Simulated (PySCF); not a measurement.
**Broadened absorption spectrum of C3H3F3OP2**

Compound: C3H3F3OP2.
Numbering: `[CH3:1][C:2](=[O:3])/[P:4]=[P:5]\[C:6]([F:7])([F:8])[F:9]` (hydrogens: H10, H11, H12 on C1)

Method: PySCF 2.14.0, density-fitted response routines, TDDFT B3LYP/def2-SVPD, vertical, gas phase, core orbitals frozen in the response. Isolated species at its PBE0-D3(BJ)/def2-SVP geometry (one conformer only). Torsions of this conformer, `[CH3:1][C:2](=[O:3])/[P:4]=[P:5]\[C:6]([F:7])([F:8])[F:9]`: C1–C2–P4–P5 -103°, P4–P5–C6–F7 166°.

Broadening: Gaussians 0.3 eV wide at half height, area fixed by f = 4.319×10⁻⁹ ∫ε dν̃. The cross-section is σ = 3.8235×10⁻²¹ ε cm², given in Mb (10⁻¹⁸ cm²). The width is an assumption, not a result. The curve ends short of the highest state used, and states not computed would add to its high-energy end.

E (eV), σ (Mb) and a bar:
```
     2.17       0.00 
     2.29       0.03 
     2.42       0.25 
     2.54       0.71 #
     2.66       0.82 #
     2.78       0.39 
     2.91       0.06 
     3.03       0.00 
     3.15       0.00 
     3.28       0.00 
     3.40       0.00 
     3.52       0.04 
     3.64       0.24 
     3.77       0.69 #
     3.89       0.76 #
     4.01       0.58 #
     4.13       2.95 ###
     4.26      15.45 ################
     4.38      28.89 ##############################
     4.50      22.54 #######################
     4.63       8.39 #########
     4.75       6.19 ######
     4.87       5.59 ######
     4.99       3.12 ###
     5.12       3.74 ####
     5.24       6.96 #######
     5.36       7.85 ########
     5.49       3.92 ####
     5.61       1.44 #
     5.73       2.26 ##
```

(1) Where are the band maxima, and which computed states make them?

(2) Does any computed singlet lie in the visible range?

(3) On this curve, what absorbance would a 10⁻⁴ mol/L sample give at 222 nm over a 1 cm path?

(4) Coming from long wavelengths, where does ε first pass 100 L mol⁻¹ cm⁻¹?

Results:

(1) 473 nm (2.62 eV), ε about 230, made up of S1 (100%); 323 nm (3.84 eV), ε about 210, made up of S3 (98%); 281 nm (4.41 eV), ε about 7700, made up of S4 (100%); 259 nm (4.79 eV), ε about 1700, made up of S5 (95%) (hardly more than a shoulder); 233 nm (5.32 eV), ε about 2100, made up of S6 (13%) and S7 (87%) (ε in L mol⁻¹ cm⁻¹; maxima over ε = 5, shares over 10%). At its high-energy end, 5.73 eV, the curve is still rising (ε about 590, from S8). The states used: S1 2.62 eV (f 0.0025); S2 3.73 eV (f 0.0001); S3 3.84 eV (f 0.0023); S4 4.40 eV (f 0.086); S5 4.81 eV (f 0.018); S6 5.17 eV (f 0.0060); S7 5.34 eV (f 0.021); S8 5.83 eV (f 0.0079); S9 6.18 eV (f 0.288); S10 6.33 eV (f 0.018).

(2) S1 lies in the visible range (380 to 750 nm), at 473 nm, f = 0.0025; light of that wavelength is blue, and its complementary colour is yellow; a Tamm–Dancoff triplet lies at 594 nm, without intensity as long as spin–orbit coupling is left out.

(3) 222 nm is 5.585 eV, where ε is about 430 L mol⁻¹ cm⁻¹, so A = ε c l ≈ 0.043 (Beer–Lambert, with the gas-phase spectrum and the assumed width).

(4) At about 505 nm (2.46 eV), 0.16 eV below S1.

All these states lie below the vertical ionisation energy of 9.21 eV (ΔSCF).

Timing: the TDDFT B3LYP/def2-SVPD run behind this (12 atoms in its input) took 3.7 min of wall time on one thread of Arm Neoverse V2, with a peak memory of 0.91 GiB. The host was shared with other jobs, which can slow a run.
